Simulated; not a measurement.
Values are calculated unless marked as measured or tabulated.
The silver ion Ag2+, 45 electrons, occupied as [Ar] 3d10 4s2 4p5.5 4d9.5 (fractional occupations, a model configuration).

Level of theory: scalar-relativistic Kohn-Sham, exchange-only PBE, spin-polarised, spherical densities, point nucleus; open shells are filled with parallel spins first (spin-orbit coupling, left out, can overturn this in heavy ions) (a radial shooting solver on a logarithmic mesh with Libxc functionals).

Energy parts (hartree):
| part | energy |
|---|---|
| total | -5311.58298 |
| kinetic | 5520.54262 |
| electron-nucleus | -12805.39704 |
| Hartree | 2119.18054 |
| exchange | -145.90910 |

Orbitals (lengths in bohr, moments of r in powers of bohr; <r^-3> diverges for s and p1/2):
orbital  occ.  eigenvalue (hartree)  <r^-3>
1s up       1             -931.7976       -
1s down     1             -931.7932       -
2s up       1             -137.9134       -
2s down     1             -137.9068       -
2p up       3             -123.7971    3779
2p down     3             -123.7899    3779
3s up       1             -25.96316       -
3s down     1             -25.95646       -
3p up       3             -21.32755   675.2
3p down     3             -21.31993   675.2
3d up       5             -14.01618   92.24
3d down     5             -14.00709   92.25
4s up       1              -4.32415       -
4s down     1              -4.28434       -
4p up       3              -2.97456   113.2
4p down   2.5              -2.93600   113.0
4d up       5              -1.05185   9.466
4d down   4.5              -1.02076   9.321
5s up       0              -0.75282       -
5s down     0              -0.74508       -
5p up       0              -0.52127   9.373
5p down     0              -0.51666   9.181

The highest occupied level is 4d down at -27.776 eV. Summed over all electrons, <r^2> = 30.46 bohr^2, which gives a Langevin (diamagnetic) susceptibility term of -24.1 x 10^-6 cm^3/mol. The density falls to 0.001 e/bohr^3 at r = 3.34 bohr.

Time and hardware: the run behind this took 0.27 s on one thread (processor not recorded).
